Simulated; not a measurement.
Species: the arsenic ion As3+. Configuration: [Ar] 3d10 4s1 4f1 (not the ground configuration). Calculated with a radial shooting solver on a logarithmic mesh with Libxc functionals: scalar-relativistic Kohn-Sham, BP86, spin-polarised, spherical densities, finite nucleus; open shells are filled with parallel spins first; Fermi nuclear charge, rms radius 4.0968 fm.

Unscreened Slater integrals over Kohn-Sham orbitals (eV). They are taken over the spin-up orbitals.

| integral | value |
|---|---|
| F0(4f,4f) | 5.9423 |
| F2(4f,4f) | 3.2415 |
| F4(4f,4f) | 2.1441 |
| F6(4f,4f) | 1.5792 |
| F0(4f,4s) | 7.3903 |
| G3(4f,4s) | 0.94795 |
| F0(4f,3d) | 7.5212 |
| F2(4f,3d) | 0.50920 |
| F4(4f,3d) | 0.12389 |
| G1(4f,3d) | 0.11661 |
| G3(4f,3d) | 0.065785 |
| G5(4f,3d) | 0.044797 |
| F0(4f,3p) | 7.5247 |
| F2(4f,3p) | 0.41987 |
| G2(4f,3p) | 0.040244 |
| G4(4f,3p) | 0.025765 |
| F0(4s,4s) | 14.493 |
| F0(4s,3d) | 18.263 |
| G2(4s,3d) | 1.8499 |
| F0(4s,3p) | 18.435 |
| G1(4s,3p) | 1.3387 |
| F0(3d,3d) | 37.456 |
| F2(3d,3d) | 17.677 |
| F4(3d,3d) | 11.067 |
| F0(3d,3p) | 38.474 |
| F2(3d,3p) | 18.361 |
| G1(3d,3p) | 22.409 |
| G3(3d,3p) | 13.775 |
| F0(3p,3p) | 39.884 |
| F2(3p,3p) | 19.959 |

Derived for the open shells (J is the average intra-shell exchange parameter used in DFT+U). 4f: F4/F2 = 0.661, F6/F2 = 0.487, J = (286 F2 + 195 F4 + 250 F6)/6435 = 0.2704 eV.

The run behind this took 0.27 s of wall time on one thread of Arm Neoverse N1. The host was shared with other jobs, which can slow a run.
